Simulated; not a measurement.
Results of a calculation; reference values are marked as such.
No I, configuration [Rn] 5f14 7s2. Level of theory: non-relativistic Kohn-Sham, exchange-only PBE, spin-polarised, spherical densities, point nucleus; relativity is left out, which matters for an element this heavy (a radial shooting solver on a logarithmic mesh with Libxc functionals).

Unscreened Slater integrals over Kohn-Sham orbitals (hartree). They are taken over the spin-up orbitals.

| integral | value |
|---|---|
| F0(7s,7s) | 0.19343 |
| F0(7s,5f) | 0.25315 |
| G3(7s,5f) | 0.0068997 |
| F0(7s,6p) | 0.24497 |
| G1(7s,6p) | 0.014165 |
| F0(7s,6s) | 0.24739 |
| G0(7s,6s) | 0.0078197 |
| F0(5f,5f) | 0.93750 |
| F2(5f,5f) | 0.46537 |
| F4(5f,5f) | 0.30465 |
| F6(5f,5f) | 0.22413 |
| F0(5f,6p) | 0.63131 |
| F2(5f,6p) | 0.23991 |
| G2(5f,6p) | 0.12495 |
| G4(5f,6p) | 0.095551 |
| F0(5f,6s) | 0.69698 |
| G3(5f,6s) | 0.14267 |
| F0(6p,6p) | 0.53097 |
| F2(6p,6p) | 0.28885 |
| F0(6p,6s) | 0.56368 |
| G1(6p,6s) | 0.38608 |
| F0(6s,6s) | 0.60464 |

Time and hardware: the run behind this took 0.35 s on one thread (processor not recorded).
